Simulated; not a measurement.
Consider the ligand exchange at the Hf–N bond: `CC(C)(C)[NH][Hf]([F])([F])[F]` + CH₃NH₂ → `C[NH][Hf]([F])([F])[F]` + `CC(C)(C)N`.

Calculated with an electronic-structure code (gas phase, PBE0-D4/def2-TZVP geometries, no zero-point term in ΔE). CCSD(T)/CBS is the MP2 limit (def2-TZVPP, def2-QZVPP) plus CCSD(T) − MP2 in def2-TZVPP, frozen cores. DFT in def2-TZVPP. B3LYP here is the variant with VWN-RPA as its local correlation; programs differ in this. Elements past krypton have def2 core potentials. For Hf outer-core shells are correlated without core-valence functions, which leaves a few kJ/mol of doubt a bond. One conformer a species, not always the lowest.

```json
{"level": "PBE-D4", "ΔE (kJ/mol)": "6.2", "difference from CCSD(T)/CBS": "-4.0"}
{"level": "revPBE-D4", "ΔE (kJ/mol)": "4.8", "difference from CCSD(T)/CBS": "-5.4"}
{"level": "r2SCANh-D4", "ΔE (kJ/mol)": "7.6", "difference from CCSD(T)/CBS": "-2.6"}
{"level": "BHLYP-D4", "ΔE (kJ/mol)": "8.3", "difference from CCSD(T)/CBS": "-1.9"}
{"level": "ωB97X-V", "ΔE (kJ/mol)": "8.3", "difference from CCSD(T)/CBS": "-1.9"}
{"level": "B2PLYP", "ΔE (kJ/mol)": "4.9", "difference from CCSD(T)/CBS": "-5.3"}
{"level": "PBE-QIDH", "ΔE (kJ/mol)": "8.3", "difference from CCSD(T)/CBS": "-1.9"}
{"level": "BLYP", "ΔE (kJ/mol)": "-2.5", "difference from CCSD(T)/CBS": "-12.7"}
{"level": "PBE0", "ΔE (kJ/mol)": "2.9", "difference from CCSD(T)/CBS": "-7.3"}
{"level": "B3LYP", "ΔE (kJ/mol)": "-0.4", "difference from CCSD(T)/CBS": "-10.6"}
{"level": "LC-ωPBE", "ΔE (kJ/mol)": "4.2", "difference from CCSD(T)/CBS": "-6.0"}
{"level": "CCSD/def2-TZVPP", "ΔE (kJ/mol)": "10.1", "difference from CCSD(T)/CBS": "-0.1"}
{"level": "CCSD(T)/def2-TZVPP", "ΔE (kJ/mol)": "12.2", "difference from CCSD(T)/CBS": "2.0"}
{"level": "SCS-MP2/def2-QZVPP", "ΔE (kJ/mol)": "9.3", "difference from CCSD(T)/CBS": "-0.9"}
{"level": "HF/CBS(def2)", "ΔE (kJ/mol)": "-1.6", "difference from CCSD(T)/CBS": "-11.8"}
{"level": "CCSD/CBS(def2)", "ΔE (kJ/mol)": "8.1", "difference from CCSD(T)/CBS": "-2.1"}
{"level": "CCSD(T)/CBS", "ΔE (kJ/mol)": "10.2", "difference from CCSD(T)/CBS": "0"}
```

Largest T1 diagnostic among the species: 0.015.

From BLYP to BHLYP (50 % exact exchange), in def2-TZVPP and without D4, ΔE moves by +4.1 kJ/mol. Leaving LDA and LC-ωPBE aside and taking each functional with its dispersion term where it has one, the values, not all of them listed here, spread over 4.2 kJ/mol, from revPBE-D4 to ωB97M-V. LDA lies +7.4 kJ/mol from PBE without D4.

CCSD(T)/CBS has its own doubt, a few kJ/mol and more with outer-core shells, so smaller differences from it don't rank the levels.

Wall times of runs on species here (7 to 19 atoms): revPBE-D4/def2-TZVPP single point (4 runs), 0.85 to 3.2 s each on 2 to 4 threads, plus one NVIDIA H100 GPU for one of the runs; PBE-D4/def2-TZVPP single point (4 runs), 1.1 to 4.4 s each on 2 to 4 threads, plus one NVIDIA H100 GPU for one of the runs; wB97M-V/def2-TZVPP single point (4 runs), 4.1 to 19 s each on 2 to 4 threads, plus one NVIDIA H100 GPU for one of the runs; CCSD(T)/def2-TZVPP single point (4 runs), 7 s to 10 min each on 2 to 4 threads, plus one NVIDIA H100 GPU for one of the runs. They ran on AMD EPYC 7R13 or Arm Neoverse V2 (where recorded). Some hosts and some GPUs were shared, so the times are rough. The program was a development build.
